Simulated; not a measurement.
Basis sets compared for fac-MoCl3(NCMe)3 (C₆H₉Cl₃MoN₃). Charge 0, multiplicity 4. Geometry PBE-D4/def2-SVP. The program on 2 threads of AMD EPYC 7R13 on a shared host and a share (18 GiB) of an NVIDIA H100 80GB HBM3; times are rough, and most runs start from earlier orbitals.

```xyz
22

C    -2.720   -0.243    0.382
C    -4.128   -0.061    0.091
C     1.320   -1.794   -1.632
C     1.822   -2.346   -2.874
C     1.305    2.261    0.881
C     1.795    3.624    0.826
Cl    2.593   -1.230    1.989
Cl   -0.374   -0.091    3.469
Cl   -0.368   -3.072    1.623
Mo    0.348   -0.828    1.332
N    -1.593   -0.412    0.656
N     0.934   -1.382   -0.604
N     0.926    1.154    0.968
H    -4.616    0.509    0.909
H    -4.630   -1.047    0.005
H    -4.272    0.492   -0.860
H     1.356   -3.334   -3.069
H     2.921   -2.485   -2.812
H     1.598   -1.676   -3.729
H     2.904    3.631    0.840
H     1.431    4.194    1.705
H     1.449    4.136   -0.095
```

In the def2 sets Mo takes a core potential; there is no spin–orbit coupling. Single mean-field runs in def2-TZVP are fitted with def2-universal-jkfit. Another isomer (quartet) lies 0.20 eV lower at PBE0-D4/def2-TZVP; other spin states weren't run for this one.

Binding counts from free atoms (C triplet, Cl doublet, Mo septet, N quartet, H doublet) in the same basis, without a counterpoise term.

| level | functions | energy (Eh) | HOMO (eV) | LUMO (eV) | binding per atom (eV) | wall time |
| --- | --- | --- | --- | --- | --- | --- |
| PBE-D4/def2-SVP | 256 | -1845.5396 | -3.79 | -2.75 | 4.52 | 6.5 s |
| PBE0-D4/def2-SVP | 256 | -1845.6239 | -5.01 | -1.71 | 4.36 | 4.1 s |

Estimate the rows for PBE-D4/def2-TZVP (with forces), PBE0-D4/def2-TZVP.


```csv
level,functions,energy (Eh),HOMO (eV),LUMO (eV),binding per atom (eV),wall time
PBE-D4/def2-TZVP (with forces),484,-1846.4774,-3.99,-2.89,4.46,10 s
PBE0-D4/def2-TZVP,484,-1846.5532,-5.19,-1.81,4.31,7 s
```
